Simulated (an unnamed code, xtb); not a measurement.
One start relaxed at several levels (xtb for GFN2-xTB, else the unnamed code in def2-TZVPD; the unnamed code runs restricted): [F3OSi]− (intended: bonds O1–Si2, Si2–F3, Si2–F4, Si2–F5), all coordinates scaled by 0.88.

```xyz
5

O      0.1239     1.1858    -0.8895
Si     0.0115     0.1206    -0.0925
F     -1.2836    -0.2652     0.3855
F      0.7044     0.1196     1.1668
F      0.4439    -1.1608    -0.5705
```
Charge -1, spin multiplicity 1.

Bonds are judged by distance (1.2 times the sum of covalent radii, 1.32 for bridging hydrogen, 1.5 where pieces are held stiffly; atoms across a flat four-ring of two O, N, S or halogen bridges, and doubly bridged s-block atoms, are not joined).

| level | first stationary point | lowering from it (kcal/mol) | final structure | point group | F–Si bonds (Å) | O–Si bonds (Å) | lowest mode (cm⁻¹) | rough cost (core-s, shared machine) |
|---|---|---|---|---|---|---|---|---|
| GFN2-xTB | minimum | 0.0 | same bonds | C3v | 1.631 | 1.518 | 212 | - |
| PBE | minimum | 0.0 | same bonds | C3v | 1.643 | 1.550 | 257 | 100 |
| PBE0 | minimum | 0.0 | same bonds | C3v | … | … | … | 300 |

**Question.** Estimate the withheld PBE0 entries.

**Answer.** 
- PBE0, F–Si bonds (Å): 1.621
- PBE0, O–Si bonds (Å): 1.533
- PBE0, lowest mode (cm⁻¹): 271
